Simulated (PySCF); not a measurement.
Isomers of C4H3F3O2, one GFN2-xTB conformer each. Single-point energies are computed at PBE0/pcSseg-1 (PySCF, gas phase, no added dispersion term), electronic only.

| SMILES | GFN2-xTB relative energy (kcal/mol) |
| --- | --- |
| O=COCC(F)=C(F)F | 16.0 |
| C=C(C(=O)O)C(F)(F)F | 0.0 |
| COC(=O)C(F)=C(F)F | 12.8 |
| O=C1CO[C@@H]1C(F)(F)F | 15.2 |

Conformers: `[O:1]=[CH:2][O:3][CH2:4][C:5]([F:6])=[C:7]([F:8])[F:9]` with O1–C2–O3–C4 0°, C2–O3–C4–C5 67°, O3–C4–C5–F6 60°; `[CH2:1]=[C:2]([C:3](=[O:4])[OH:5])[C:6]([F:7])([F:8])[F:9]` with C1–C2–C3–O4 -179°, C2–C3–O5–H 180°; `[CH3:1][O:2][C:3](=[O:4])[C:5]([F:6])=[C:7]([F:8])[F:9]` with C1–O2–C3–O4 0°, O2–C3–C5–F6 0°.

Question: What does PBE0/pcSseg-1 give for the same structures?

Answer: 
```csv
SMILES,PBE0/pcSseg-1 E (Eh),PBE0/pcSseg-1 (kcal/mol),GFN2-xTB (kcal/mol),point group
C=C(C(=O)O)C(F)(F)F,-603.54503,0.0,0.0,Cs
O=C1CO[C@@H]1C(F)(F)F,-603.49993,28.3,15.2,C1
COC(=O)C(F)=C(F)F,-603.49435,31.8,12.8,Cs
O=COCC(F)=C(F)F,-603.48913,35.1,16.0,C1
```

Both levels put the same isomer lowest; measured from each level's own lowest isomer, the values differ by up to 19.1 kcal/mol (O=COCC(F)=C(F)F: 16.0 against 35.1). As drawn, the lowest has an O–H bond, which the highest lacks.

Question: Which frontier levels, dipoles and rotational constants go with these structures?

Answer: 
```csv
SMILES,"HOMO (eV, PBE0/pcSseg-1)",LUMO (eV),dipole (D),"A, B, C (MHz)"
C=C(C(=O)O)C(F)(F)F,-8.69,-2.11,4.04,"2726, 1337, 1064"
O=C1CO[C@@H]1C(F)(F)F,-8.41,-1.68,2.23,"2698, 1430, 1156"
COC(=O)C(F)=C(F)F,-7.96,-1.37,1.76,"3326, 1040, 796.2"
O=COCC(F)=C(F)F,-7.54,-0.15,2.36,"2460, 1207, 993.2"
```

Run times: 4 timed runs behind this (PBE0/pcSseg-1 NMR shielding; inputs of 12 atoms) took 15 to 37 s of wall time each, on one thread of Intel Xeon 6975P-C (where recorded). Some hosts were shared with other jobs, which can slow a run.
